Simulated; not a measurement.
## From C to Sn: the vertical ionisation energy

One atom is swapped for its congeners: C5N4 (methanetetracarbonitrile) `N#CC(C#N)(C#N)C#N`; Si(CN)4; Ge(CN)4; Sn(CN)4. All are singlets with charge 0.

Shapes, held fixed at every level: PBE0-D4/def2-TZVP. Programs: an electronic-structure code. Values in eV.

| level | C5N4 | Si(CN)4 | Ge(CN)4 | Sn(CN)4 |
| --- | --- | --- | --- | --- |
| PBE-D4/def2-TZVPP | 12.69 | 12.32 | 12.21 | 11.96 |
| r2SCAN-D4/def2-TZVPP | 12.95 | 12.67 | 12.55 | 12.29 |
| B3LYP-D4/def2-TZVPP | 13.24 | 13.04 | 13.03 | 12.79 |
| wB97M-V/def2-TZVPP | 13.88 | 13.81 | 13.84 | 13.69 |
| wB97X-V/def2-TZVPP | 13.97 | 13.89 | 13.90 | 13.75 |
| B2PLYP/def2-TZVPP | 13.81 | 13.60 | 13.69 | 13.51 |

At B2PLYP/def2-TZVPP the vertical ionisation energy isn't monotonic: it is largest for C and smallest for Sn (13.81 and 13.51 eV). 3 of 6 levels show this order throughout; 6 agree on the largest and the smallest. For atoms past krypton def2 sets carry core potentials with scalar relativity. Relativity is left out for Ge unless named. Correlated rows may include outer-core shells of Ge, Sn, which these sets cover unevenly.

Cost: 24 timed runs behind this (inputs of 9 atoms) needed 4.4 to 26 s of wall time each (median 13 s), on one NVIDIA H100 GPU, with 2 threads of AMD EPYC 7R13. The hosts and some GPUs were shared with other jobs. The program was a development build.
